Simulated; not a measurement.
A set of 12 reactions (ligand exchange), with CCSD(T)/CBS values in kJ/mol:

| reaction | ΔE |
| --- | --- |
| `NC[S][AlH2]` + `N[Si]1(Cl)CO1` → `[AlH2][NH][Si]1(Cl)CO1` + `NCS` | 9.9 |
| `FC1([SiH3])BO1` + `NC(N)O` → `NC(O)N[SiH3]` + `FC1BO1` | -59.7 |
| `C[SiH2]C[SiH2]F` + H–F → `F[SiH2]C[SiH2]F` + CH₄ | -138.0 |
| `[OH][GeH]([SH])[CH2]F` + NH₃ → `[NH2][GeH]([OH])[CH2]F` + H₂S | 38.8 |
| `C[O][Al]([OH])[O][SiH3]` + HCl → `C[O][Al]([OH])[Cl]` + `O[SiH3]` | -3.2 |
| `C[SiH2][CH2][GeH3]` + NH₃ → `N[SiH2][CH2][GeH3]` + CH₄ | -52.2 |
| `C[SiH2]C[SiH2]F` + `C[NH][AlH2]` → `C[SiH2][N](C)[AlH2]` + `C[SiH2]F` | -48.6 |
| `F[SiH](F)[NH][GeH3]` + `O[AsH2]` → `O[AsH][GeH3]` + `N[SiH](F)F` | -22.0 |
| `FCCC[SiH3]` + `[OH][In]([F])[SH]` → `[F][In]([SH])[O][SiH3]` + `CCCF` | -109.1 |
| `C[SiH2][Se]C` + CH₃OH → `CO[SiH2][Se]C` + CH₄ | -101.8 |
| `C[Se][SiH2][Se]C` + H₂S → `C[Se][SiH2]S` + `C[SeH]` | 4.4 |
| `[CH3][Al]([CH3])[F]` + CH₃NH₂ → `C[NH][Al]([CH3])[F]` + CH₄ | -97.7 |

Gas-phase electronic energies from the program, PBE0-D4/def2-TZVP geometries. CCSD(T)/CBS adds triple-zeta CCSD(T) − MP2 to the extrapolated MP2 energy (def2 sets, frozen cores). This one scheme is used for every species. DFT in def2-TZVPP. B3LYP here is the variant with VWN-RPA as its local correlation; programs differ in this. Elements past krypton have def2 core potentials. For As, Ge, In, Se outer-core shells are correlated without core-valence functions, which leaves a few kJ/mol of doubt a bond. Scalar relativity is left out up to krypton. Each species was taken in one conformer, which may not be the lowest.

**Question.** Give the mean, mean absolute and largest difference (level minus CCSD(T)/CBS, kJ/mol) for: PBE-D4, PBE0-D4, ωB97X-V, ωB97M-V, B2PLYP, r2SCAN, PBE0, B3LYP, SCS-MP2/def2-TZVPP, CCSD/def2-TZVPP, CCSD(T)/def2-TZVPP, HF/def2-QZVPP, SCS-MP2/def2-QZVPP, MP2/CBS(def2). (An estimate is asked.)

**Answer.** Computed: 
```json
{"level": "PBE-D4", "mean": "4.6", "mean absolute": "8.6", "largest": "19.0"}
{"level": "PBE0-D4", "mean": "3.1", "mean absolute": "6.2", "largest": "11.1"}
{"level": "ωB97X-V", "mean": "-0.4", "mean absolute": "1.9", "largest": "-4.9"}
{"level": "ωB97M-V", "mean": "-0.4", "mean absolute": "2.0", "largest": "-4.4"}
{"level": "B2PLYP", "mean": "-2.6", "mean absolute": "2.9", "largest": "-11.1"}
{"level": "r2SCAN", "mean": "-0.6", "mean absolute": "4.1", "largest": "-8.0"}
{"level": "PBE0", "mean": "2.4", "mean absolute": "6.6", "largest": "-11.2"}
{"level": "B3LYP", "mean": "-2.4", "mean absolute": "3.9", "largest": "-14.6"}
{"level": "SCS-MP2/def2-TZVPP", "mean": "-2.7", "mean absolute": "4.5", "largest": "7.3"}
{"level": "CCSD/def2-TZVPP", "mean": "-1.4", "mean absolute": "2.9", "largest": "-4.8"}
{"level": "CCSD(T)/def2-TZVPP", "mean": "-0.5", "mean absolute": "1.7", "largest": "-3.9"}
{"level": "HF/def2-QZVPP", "mean": "-8.1", "mean absolute": "10.7", "largest": "-29.4"}
{"level": "SCS-MP2/def2-QZVPP", "mean": "-2.5", "mean absolute": "3.9", "largest": "-7.5"}
{"level": "MP2/CBS(def2)", "mean": "-0.9", "mean absolute": "2.0", "largest": "3.1"}
```

The largest T1 diagnostic in the set is 0.016, for `[OH][In]([F])[SH]` (customary mark 0.02).

CCSD(T)/CBS is a level of theory with its own doubt, and the functionals carry their triple-zeta basis error, so these figures describe this set and don't rank the functionals.

Wall times of runs on species here (2 to 15 atoms): PBE-D4/def2-TZVPP single point (42 runs), 0.2 to 4.4 s each on 2 to 4 threads, plus one NVIDIA H100 GPU for 4 of the runs; B97M-V/def2-TZVPP single point (29 runs), 0.45 to 17 s each on 2 to 4 threads, plus one NVIDIA H100 GPU for one of the runs; wB97M-V/def2-TZVPP single point (42 runs), 0.55 to 22 s each on 2 to 4 threads, plus one NVIDIA H100 GPU for 4 of the runs; CCSD(T)/def2-QZVPP single point (8 runs), 0.75 to 87 s each on 2 threads, plus one NVIDIA H100 GPU for 2 of the runs; PBE0-D4/def2-TZVP relaxation (42 runs), 0.6 s to 5.1 min each on 2 to 4 threads, plus one NVIDIA H100 GPU for 4 of the runs; PBE0-D4/def2-TZVP vibrational analysis (29 runs), 1.2 s to 4.4 min each on 2 to 4 threads, plus one NVIDIA H100 GPU for one of the runs. They ran on various AMD EPYC, Arm Neoverse and Intel Xeon processors (where recorded). Some hosts and some GPUs were shared, so the times are rough. The program was a development build.
